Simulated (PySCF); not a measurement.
C₄H₈BrIn, SMILES C=[CH][In]([Br])[CH2]C (CAM-B3LYP/def2-SVP optimised geometry):

```
14

In    -0.147     0.073     0.000
Br    -1.097    -2.262    -0.004
C     -1.661     1.616     0.000
C     -3.098     1.107     0.026
H     -1.472     2.236    -0.891
H     -1.449     2.262     0.867
H     -3.305     0.502     0.922
H     -3.326     0.470    -0.842
H     -3.817     1.943     0.020
C      1.987     0.073     0.000
C      2.720     1.189    -0.001
H      2.508    -0.892     0.001
H      3.817     1.164    -0.001
H      2.276     2.191    -0.002
```

Method: CAM-B3LYP/def2-TZVP, def2 effective core potentials past Kr run with PySCF.

What are the frontier orbital energies and the dipole moment?

HOMO-2 -9.27 eV, HOMO-1 -9.13 eV, HOMO -8.58 eV, LUMO -0.75 eV, LUMO+1 0.29 eV; dipole moment 3.81 D.

On the same geometry PySCF with PBE/def2-TZVP, def2 effective core potentials past Kr gives HOMO-2 -6.72 eV, HOMO-1 -6.59 eV, HOMO -6.13 eV, LUMO -2.40 eV, LUMO+1 -1.46 eV; dipole moment 3.65 D.
